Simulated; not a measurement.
Reactions of `FC=[CH][GeH2][F]`.

Isolated molecules relaxed with PBE0-D4/def2-TZVP; ΔE leaves out vibrations. CCSD(T)/CBS adds triple-zeta CCSD(T) − MP2 to the extrapolated MP2 energy (def2 sets, frozen cores). This one scheme is used for every species. Double bonds are as drawn, so ΔE can hold a change between cis and trans. DFT in def2-TZVPP. For Ga, Ge outer-core shells are correlated without core-valence functions, which leaves a few kJ/mol of doubt a bond. Scalar relativity is left out up to krypton. Each species was taken in one conformer, which may not be the lowest.

```tsv
reaction	CCSD(T)/CBS(def2) (eV)
`F/C=[CH]\[GeH2][F]` + `BCB(C)O` → `B[CH2][GeH2][F]` + `CB(O)/C=C/F`	?
`F/C=[CH]\[GeH2][F]` + H₂ → `[F][GeH3]` + `C=CF`	-0.18
`F/C=[CH]\[GeH2][F]` + `BOC(C)=O` → `F/C=[CH]/[GeH3]` + `CC(=O)OBF`	-0.95
`F/C=[CH]\[GeH2][F]` + `[CH3][GeH3]` → `[F][GeH2][CH2][GeH3]` + `C=CF`	?
`F/C=[CH]\[GeH2][F]` + NH₃ → `N/C=C\F` + `[F][GeH3]`	0.59
`F/C=[CH]\[GeH2][F]` + `[CH3][GaH][NH2]` → `[CH3][GaH][GeH2][F]` + `N/C=C\F`	0.80
`F/C=[CH]\[GeH2][F]` + GeH₄ → `[F][GeH2][GeH3]` + `C=CF`	-0.27
`F/C=[CH]\[GeH2][F]` + `BOCF` → `B[O][GeH2][F]` + `F/C=C\CF`	-0.67
`F/C=[CH]\[GeH2][F]` + `OC(F)(F)F` → `[F][GeH2][O]C(F)(F)F` + `C=CF`	-0.43
`F/C=[CH]\[GeH2][F]` + `NC1=CC1` → `[F][GeH2][C]1=CC1` + `N/C=C\F`	?
```

Problem. Fill in the missing values. (Best estimate.)

Solution. The calculation gave: `F/C=[CH]\[GeH2][F]` + `BCB(C)O` → `B[CH2][GeH2][F]` + `CB(O)/C=C/F`: -0.23 eV; `F/C=[CH]\[GeH2][F]` + `[CH3][GeH3]` → `[F][GeH2][CH2][GeH3]` + `C=CF`: -0.03 eV; `F/C=[CH]\[GeH2][F]` + `NC1=CC1` → `[F][GeH2][C]1=CC1` + `N/C=C\F`: +0.01 eV.

Largest T1 diagnostic: 0.015, for `BOC(C)=O`.

Wall times of runs on species here (2 to 13 atoms): PBE0-D4/def2-TZVPP single point (25 runs), 0.05 to 9 s each; PBE0-D4/def2-TZVP vibrational analysis (18 runs), 0.15 s to 3.6 min each. They ran on 2 to 4 threads of various AMD EPYC, Arm Neoverse and Intel Xeon processors (where recorded). Some hosts were shared, and the program was a development build.
